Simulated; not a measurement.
Geometry (Å), basis cc-pVQZ:
```xyz
10

C      1.60391     0.16073     0.18610
C      0.41228    -0.75593    -0.11930
C     -0.88188    -0.28174     0.50119
F     -1.31339     0.85857    -0.39199
H      1.40618     1.16159    -0.20643
H      1.73055     0.25306     1.26918
H      2.54164    -0.20225    -0.25993
H      0.36728    -0.87763    -1.22897
H      0.61503    -1.75524     0.29544
H     -1.64604    -1.04512     0.25071
```

Output of a run of the program:

```
WARN dft: RAYON_NUM_THREADS=4 ignored (pool sized by the plan → 4); use --threads N
Functional definition: HF
integrals: 0.35 GiB planned
1324 factors; their error is unknown
mean field: 2.37 GiB planned
mean field evaluation 1: about -5890.1386 eV, gradient 2.4e1 eV
mean field evaluation 2: about -5891.8428 eV, gradient 7.0e0 eV
mean field evaluation 4: about -5892.0488 eV, gradient 8.7e-1 eV
mean field evaluation 8: about -5892.0531 eV, gradient 3.9e-2 eV
mean field -5892.05583659 eV, -216.5290582159 hartree, gradient 2.2e-5 eV, S^2 0.000000; 0 other end points of the search recorded, 0 dependent functions left out
reference -5892.05583659 eV, -216.5290582159 hartree; 17, 17 occupied and 383, 383 virtual orbitals, 1324 factors
Total energy: -5892.05583659 eV, -216.5290582159 hartree
```

**Question.** Write an input that produces this run.

**Answer.** One answer among several that fit: 
Input:
```yaml
crystal:
  periodic: [false, false, false]
  atoms:
    - {symbol: C, position_ang: [1.60391120, 0.16073343, 0.18610066]}
    - {symbol: C, position_ang: [0.41228043, -0.75592777, -0.11930399]}
    - {symbol: C, position_ang: [-0.88188314, -0.28173727, 0.50118615]}
    - {symbol: F, position_ang: [-1.31338605, 0.85857434, -0.39198877]}
    - {symbol: H, position_ang: [1.40617566, 1.16159398, -0.20643080]}
    - {symbol: H, position_ang: [1.73055133, 0.25306476, 1.26917995]}
    - {symbol: H, position_ang: [2.54163953, -0.20225055, -0.25993284]}
    - {symbol: H, position_ang: [0.36727516, -0.87762778, -1.22897383]}
    - {symbol: H, position_ang: [0.61502520, -1.75524129, 0.29544465]}
    - {symbol: H, position_ang: [-1.64604341, -1.04511844, 0.25071497]}
basis:
  gaussian:
    orbitals: cc-pVQZ
hamiltonian:
  xc: hf
total_charge: -1
```
